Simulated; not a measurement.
Kinetic energies: the exact non-interacting value of the Kohn-Sham orbitals and orbital-free approximations, as 100 (|E| - |E exact|)/|E exact|, negative where the magnitude is too small. Species: Lr67+ [Kr]; Rn [Rn]; Rg [Rn] 5f14 6d10 7s1. Calculated with a radial shooting solver on a logarithmic mesh with Libxc functionals: non-relativistic Kohn-Sham, LDA (Slater exchange, Perdew-Wang correlation), spin-polarised, spherical densities, point nucleus. Every spin shell is full or empty, so the densities are truly spherical. Functionals are evaluated on that one density, not self-consistently.

functional         Lr67+       Rn       Rg
exact (hartree)  29630.4  21854.7  40060.0
Thomas-Fermi       -4.97    -4.50    -4.14
von Weizsacker    -62.65   -65.48   -68.33
TF + vW/9          -0.82    -0.66    -0.62
APBEK              -0.07    +0.06    +0.05
revAPBEK           +0.07    +0.19    +0.17
Thakkar            -0.85    -0.79    -0.86
Pearson            -1.01    -0.80    -0.74
PG1               +13.14   +12.06   +10.93

Time and hardware: 3 timed runs behind this needed 0.22 to 0.53 s of wall time each, on one thread (processor not recorded).
